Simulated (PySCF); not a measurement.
A side-by-side comparison of computed properties.

First species: Al(NH2Me)F3, CH5AlF3N.
SMILES: `C[NH2]->[Al]([F])([F])[F]`

Second species: C7H14Ge.
Structure used (PBE0-D3(BJ)/def2-SVP), in Å, numbered top down from 1:
```
atom  x, y, z in Å
C1    -1.9959   -1.0654   -0.6033
C2    -1.4793   -0.6260    0.7798
C3    -1.2391    0.7931    0.2093
Ge4    0.6161    1.1982   -0.2724
C5     1.9972    0.7199    1.0651
C6     2.2698   -0.5766    0.2607
C7     1.6494   -0.2634   -1.1248
C8    -2.1404    0.4175   -0.9956
H9    -1.2168   -1.5719   -1.1918
H10   -2.9035   -1.6869   -0.6309
H11   -2.2783   -0.6264    1.5380
H12   -0.6210   -1.1741    1.1998
H13   -1.6052    1.6245    0.8333
H14    0.6858    2.5962   -0.9328
H15    1.7119    0.5793    2.1177
H16    2.8440    1.4228    1.0296
H17    3.3336   -0.8684    0.2232
H18    1.7337   -1.4207    0.7243
H19    2.3891    0.1470   -1.8297
H20    1.1351   -1.0989   -1.6211
H21   -1.8088    0.7075   -2.0059
H22   -3.1710    0.7834   -0.8635
```

Levels: B3LYP/def2-SVPD for HOMO energy, LUMO energy, HOMO–LUMO gap and static isotropic polarisability; TDDFT B3LYP/def2-SVPD for lowest singlet excitation; TDA B3LYP/def2-SVPD for lowest triplet excitation (Tamm–Dancoff). Geometries: PBE0-D3(BJ)/def2-SVP. Each structure is a single optimised conformer of the isolated species, non-relativistic unless stated. Electronic properties by PySCF.

The conformers computed, where there is a choice (atom-mapped SMILES and torsion angles):
- `[CH2:1]1[CH2:2][CH:3]([GeH:4]2[CH2:5][CH2:6][CH2:7]2)[CH2:8]1`: C2–C3–Ge4–C5 -47°

| property | column X | column Y |
| --- | --- | --- |
| HOMO energy | -7.06 eV | -10.12 eV |
| LUMO energy | 0.29 eV | -0.89 eV |
| HOMO–LUMO gap | 7.35 eV | 9.23 eV |
| lowest singlet excitation | 6.42 eV | 8.21 eV |
| lowest triplet excitation (Tamm–Dancoff) | 6.17 eV | 7.96 eV |
| static isotropic polarisability | 109.6 au | 43.1 au |

Q: Which column belongs to which species?

A: Column X is the second species and column Y the first. The first has 11 atoms and 58 electrons, the second 22 and 88.

Q: How does each property change from the first species to the second?

A: HOMO energy +3.06 eV; LUMO energy +1.18 eV; HOMO–LUMO gap -1.88 eV; lowest singlet excitation -1.79 eV; lowest triplet excitation (Tamm–Dancoff) -1.79 eV; static isotropic polarisability +66.5 au.

On the first: No computed singlet falls in the visible range (750 to 380 nm, 1.65 to 3.26 eV); S1 lies 4.95 eV above its blue end. The vertical singlet–triplet gap S1 − T1 is 0.25 eV (TDDFT singlet less Tamm–Dancoff triplet; S1: HOMO→LUMO, weight 0.97; T1: HOMO→LUMO, weight 0.94).

On the second: S1 lies 0.93 eV below the HOMO–LUMO gap; its leading configuration is HOMO→LUMO, weight 0.89. No computed singlet falls in the visible range (750 to 380 nm, 1.65 to 3.26 eV); S1 lies 3.16 eV above its blue end. The calculation is non-relativistic and has no spin–orbit coupling, an omission that weighs most on germanium.

Run times: of two timed runs behind this (TDDFT B3LYP/def2-SVPD; inputs of 11 to 22 atoms), the shorter needed 19 s of wall time and the longer 17 min, on one thread of Arm Neoverse N1 or Intel Xeon 6975P-C. The hosts were shared, so the times are rough.
